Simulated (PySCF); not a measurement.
B(H)3(HNMe2) (C2H10BN), SMILES B.CNC (of its parts, which are bonded in the computed structure), neutral, multiplicity 1. Atoms are numbered in the order given.

```xyz
14

B      1.5766    -0.1163     0.0000
H      2.0605     0.3631    -1.0281
H      1.5650    -1.3508     0.0000
H      2.0605     0.3631     1.0281
C     -0.7022    -0.0998    -1.2261
N      0.0012     0.3382     0.0000
C     -0.7022    -0.0998     1.2261
H     -1.7581     0.2416    -1.2328
H     -0.6658    -1.2045    -1.2676
H     -0.1639     0.2968    -2.1052
H      0.0242     1.3689     0.0000
H     -1.7581     0.2416     1.2328
H     -0.6658    -1.2045     1.2676
H     -0.1639     0.2968     2.1052
```
Charge 0, spin multiplicity 1.

Geometry optimised at PBE-D3(BJ)/def2-SVP. The isomer is the one that the SMILES or the coordinates give; other isomers of the formula were not compared.

Calculation: PBE0/def2-TZVP (PySCF).

ESP charges are fitted to the potential on shells at 1.4 to 2.0 van der Waals radii. Atomic charges (e):

```csv
atom,ESP fit,Löwdin,IAO,Mulliken,meta-Löwdin
B1,-0.25,-0.76,?,-0.34,-0.42
H2,-0.10,0.04,-0.03,-0.04,-0.03
H3,-0.07,0.04,-0.03,-0.04,-0.03
H4,-0.10,0.04,-0.03,-0.04,-0.03
C5,-0.58,-0.28,-0.31,-0.30,-0.24
N6,0.20,0.18,-0.13,-0.08,-0.05
C7,-0.58,-0.28,-0.31,-0.30,-0.24
H8,0.17,0.12,?,0.13,0.11
H9,0.22,0.14,?,0.15,0.14
H10,0.20,0.14,?,0.16,0.14
H11,0.27,0.23,?,0.24,0.26
H12,0.17,0.12,?,0.13,0.11
H13,0.22,0.14,?,0.15,0.14
H14,0.20,0.14,?,0.16,0.14
```

Question: Complete the blanks. (Estimate from the structure and the level; the computed values follow.)

Answer: 
- B1, IAO: -0.39
- H8, IAO: 0.14
- H9, IAO: 0.17
- H10, IAO: 0.17
- H11, IAO: 0.29
- H12, IAO: 0.14
- H13, IAO: 0.17
- H14, IAO: 0.17

Question: Give the Mayer and Wiberg (Löwdin basis) orders of the bonds. (An estimate is asked for; the answer gives what the named calculation found.)

Answer: 
```
bond    Mayer  Wiberg
------  -----  ------
B1–H2    0.98    0.92
B1–H3    0.98    0.92
B1–H4    0.98    0.92
B1–N6    0.72    1.01
C5–N6    0.95    1.22
N6–C7    0.95    1.22
C5–H8    0.96    0.92
C5–H9    0.96    0.91
C5–H10   0.96    0.91
N6–H11   0.90    0.79
C7–H12   0.96    0.92
C7–H13   0.96    0.91
C7–H14   0.96    0.91
```
